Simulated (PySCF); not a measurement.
Two species compared at the same levels of theory.

First species: C7H10B2.
Numbering: `[BH2:1][CH:2]([BH2:3])[c:4]1[cH:5][cH:6][cH:7][cH:8][cH:9]1` (hydrogens: H10, H11 on B1; H12 on C2; H13, H14 on B3; H15 on C5; H16 on C6; H17 on C7; H18 on C8; H19 on C9)

Second species: C₉H₁₀O₂.
SMILES: `CCOC(=O)c1ccccc1`

Levels: CAM-B3LYP/def2-SVPD for dipole moment, HOMO energy, LUMO energy, HOMO–LUMO gap, static isotropic polarisability and electronic spatial extent ⟨r²⟩ about the centre of nuclear charge; TDDFT CAM-B3LYP/def2-SVPD for lowest singlet excitation; TDA CAM-B3LYP/def2-SVPD for lowest triplet excitation (Tamm–Dancoff); PBE0-D3(BJ)/def2-SVP for rotational constant A and rotational constant C. Geometries: PBE0-D3(BJ)/def2-SVP. All species are isolated and taken at one optimised geometry, non-relativistic unless stated. Electronic properties by PySCF.

Dipoles, sizes and rotational constants follow the conformer. The torsions of the flexible species, by atom-mapped SMILES:
- `[BH2:1][CH:2]([BH2:3])[c:4]1[cH:5][cH:6][cH:7][cH:8][cH:9]1`: B1–C2–C4–C5 -118°
- `[CH3:1][CH2:2][O:3][C:4](=[O:5])[c:6]1[cH:7][cH:8][cH:9][cH:10][cH:11]1`: C1–C2–O3–C4 83°, C2–O3–C4–O5 1°, O3–C4–C6–C7 -179°

| property | column X | column Y |
| --- | --- | --- |
| dipole moment | 1.94 D | 0.54 D |
| HOMO energy | -8.77 eV | -8.08 eV |
| LUMO energy | -0.34 eV | -1.00 eV |
| HOMO–LUMO gap | 8.43 eV | 7.08 eV |
| lowest singlet excitation | 5.16 eV | 4.28 eV |
| lowest triplet excitation (Tamm–Dancoff) | 3.84 eV | 4.00 eV |
| static isotropic polarisability | 112.2 au | 107.6 au |
| electronic spatial extent ⟨r²⟩ about the centre of nuclear charge | 2120 bohr² | 1252 bohr² |
| rotational constant A | 2.993 GHz | 3.625 GHz |
| rotational constant C | 0.532 GHz | 1.004 GHz |

Problem. Which column belongs to which species?

Solution. Column X is the second species and column Y the first. The first has 19 atoms and 62 electrons, the second 21 and 80.

Problem. How does each property change from the first species to the second?

Solution. dipole moment +1.40 D; HOMO energy -0.69 eV; LUMO energy +0.66 eV; HOMO–LUMO gap +1.35 eV; lowest singlet excitation +0.88 eV; lowest triplet excitation (Tamm–Dancoff) -0.16 eV; static isotropic polarisability +4.6 au; electronic spatial extent ⟨r²⟩ about the centre of nuclear charge +868 bohr²; rotational constant A -0.632 GHz; rotational constant C -0.472 GHz.

On the first: The 10 singlets span 4.28 to 6.68 eV, and their oscillator strengths add up to 0.33. The vertical singlet–triplet gap S1 − T1 is 0.28 eV (TDDFT singlet less Tamm–Dancoff triplet; S1: HOMO→LUMO, weight 0.92; T1: HOMO→LUMO, weight 0.83).

On the second: The principal polarisabilities are 72.8, 113.4 and 150.3 au; their mean is the isotropic value.

Wall times with 19 to 21 atoms in the input: PBE0-D3(BJ)/def2-SVP geometry optimisation (2 runs), 68 s to 3.7 min each; TDDFT CAM-B3LYP/def2-SVPD (2 runs), 58 s to 8.1 min each. They ran on 1 to 2 threads of Arm Neoverse N1 or Intel Xeon 6975P-C. Each time covers all that its run computed. The hosts were shared with other jobs, which can slow a run.
